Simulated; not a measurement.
Species: Rg. Configuration: [Rn] 5f14 6d10 7s1 (a chosen configuration; the ground configuration is not known).

Calculated with a radial shooting solver on a logarithmic mesh with Libxc functionals: Dirac Kohn-Sham, PBE, spin-unpolarised, spherical densities, point nucleus.

Energy parts (eV):
| part | energy |
|---|---|
| total | -1261153.57 |
| kinetic | 1824330.80 |
| electron-nucleus | -3517258.50 |
| Hartree | 450638.85 |
| exchange-correlation | -18864.72 |

Orbitals (lengths in bohr, moments of r in powers of bohr; r(90%) holds 90 % of the orbital's charge):
| orbital | occ. | eigenvalue (eV) | r(90%) | <r^4> | <1/r> |
|---|---|---|---|---|---|
| 1s1/2 | 2 | -188161.9 | 0.0189 | 6.451e-08 | 187.5 |
| 2s1/2 | 2 | -38063.13 | 0.0658 | 7.801e-06 | 49.94 |
| 2p1/2 | 2 | -36842.56 | 0.0558 | 4.151e-06 | 49.51 |
| 2p3/2 | 4 | -26486.28 | 0.0735 | 0.00001223 | 28.44 |
| 3s1/2 | 2 | -10155.11 | 0.161 | 0.0002824 | 17.40 |
| 3p1/2 | 2 | -9617.302 | 0.154 | 0.0002310 | 17.19 |
| 3p3/2 | 4 | -7117.387 | 0.186 | 0.0005031 | 11.57 |
| 3d3/2 | 4 | -6364.722 | 0.165 | 0.0003032 | 11.47 |
| 3d5/2 | 6 | -5935.541 | 0.173 | 0.0003691 | 10.64 |
| 4s1/2 | 2 | -2877.308 | 0.333 | 0.005331 | 7.361 |
| 4p1/2 | 2 | -2625.978 | 0.332 | 0.005202 | 7.208 |
| 4p3/2 | 4 | -1916.713 | 0.392 | 0.01016 | 5.302 |
| 4d3/2 | 4 | -1551.929 | 0.388 | 0.009661 | 5.134 |
| 4d5/2 | 6 | -1437.065 | 0.404 | 0.01135 | 4.836 |
| 4f5/2 | 6 | -958.0367 | 0.387 | 0.009374 | 4.621 |
| 4f7/2 | 8 | -924.3922 | 0.394 | 0.01010 | 4.510 |
| 5s1/2 | 2 | -733.4023 | 0.648 | 0.07820 | 3.379 |
| 5p1/2 | 2 | -624.1638 | 0.666 | 0.08669 | 3.250 |
| 5p3/2 | 4 | -423.0561 | 0.786 | 0.1688 | 2.513 |
| 5d3/2 | 4 | -271.3978 | 0.849 | 0.2267 | 2.308 |
| 5d5/2 | 6 | -242.9815 | 0.886 | 0.2693 | 2.185 |
| 5f5/2 | 6 | -65.3689 | 1.09 | 0.6332 | 1.800 |
| 5f7/2 | 8 | -59.5535 | 1.12 | 0.7036 | 1.753 |
| 6s1/2 | 2 | -126.2663 | 1.34 | 1.424 | 1.484 |
| 6p1/2 | 2 | -88.2853 | 1.45 | 1.975 | 1.359 |
| 6p3/2 | 4 | -48.0876 | 1.82 | 4.809 | 1.036 |
| 6d3/2 | 4 | -8.1347 | 2.71 | 25.00 | 0.7429 |
| 6d5/2 | 6 | -5.4171 | 3.04 | 40.90 | 0.6738 |
| 7s1/2 | 1 | -8.5536 | 3.78 | 89.81 | 0.5027 |

The highest occupied level is 6d5/2 at -5.417 eV. The density falls to 0.001 e/bohr^3 at r = 4.37 bohr.

Run time: the calculation behind this took 0.31 s (wall time) on one thread (processor not recorded).
